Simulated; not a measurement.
Values are calculated unless marked as measured or tabulated.
Species: the tantalum ion Ta4+. Configuration: [Kr] 4d10 4f14 5s1.75 5p6 5d1 6d0.25 (fractional occupations, a model configuration).

Code: a radial shooting solver on a logarithmic mesh with Libxc functionals. Model: Dirac Kohn-Sham, HCTH/407, spin-unpolarised, spherical densities, finite nucleus; open shells fill j = l - 1/2 first; Fermi nuclear charge, rms radius 5.3507 fm.

Energy parts (hartree):
| part | energy |
|---|---|
| total | -15628.9004 |
| kinetic | 17534.0990 |
| electron-nucleus | -38855.6512 |
| Hartree | 6018.1739 |
| exchange-correlation | -325.5221 |

Orbitals (lengths in bohr, moments of r in powers of bohr; r(90%) holds 90 % of the orbital's charge):
\begin{tabular}{lrrrr}
orbital & occ. & eigenvalue (hartree) & r(90%) & small-component weight \\ \hline
1s1/2 & 2 & -2472.629 & 0.0340 & 7.55e-02 \\
2s1/2 & 2 & -426.3378 & 0.122 & 1.71e-02 \\
2p1/2 & 2 & -407.7513 & 0.108 & 1.72e-02 \\
2p3/2 & 4 & -361.0788 & 0.118 & 1.55e-02 \\
3s1/2 & 2 & -99.01170 & 0.300 & 5.61e-03 \\
3p1/2 & 2 & -90.71317 & 0.292 & 5.56e-03 \\
3p3/2 & 4 & -80.65538 & 0.312 & 5.09e-03 \\
3d3/2 & 4 & -66.59239 & 0.285 & 4.98e-03 \\
3d5/2 & 6 & -64.39665 & 0.290 & 4.85e-03 \\
4s1/2 & 2 & -21.54023 & 0.659 & 1.84e-03 \\
4p1/2 & 2 & -18.10993 & 0.676 & 1.75e-03 \\
4p3/2 & 4 & -15.79047 & 0.723 & 1.57e-03 \\
4d3/2 & 4 & -10.13735 & 0.774 & 1.38e-03 \\
4d5/2 & 6 & -9.71012 & 0.791 & 1.33e-03 \\
4f5/2 & 6 & -2.65978 & 1.04 & 9.26e-04 \\
4f7/2 & 8 & -2.58547 & 1.06 & 9.05e-04 \\
5s1/2 & 1.75 & -4.33528 & 1.56 & 4.11e-04 \\
5p1/2 & 2 & -3.31676 & 1.72 & 3.42e-04 \\
5p3/2 & 4 & -2.97166 & 1.85 & 2.99e-04 \\
5d3/2 & 1 & -1.60978 & 2.53 & 1.71e-04 \\
5d5/2 & 0 & -1.57291 & 2.59 & 1.64e-04 \\
6d3/2 & 0.25 & -0.74272 & 5.55 & 4.87e-05 \\
6d5/2 & 0 & -0.73371 & 5.62 & 4.82e-05 \\
\end{tabular}

The highest occupied level is 6d3/2 at -20.210 eV. The configuration is held as typed, so some empty levels lie below it. The density falls to 0.001 e/bohr^3 at r = 3.31 bohr.

The run behind this took 0.27 s of wall time on one thread (processor not recorded).
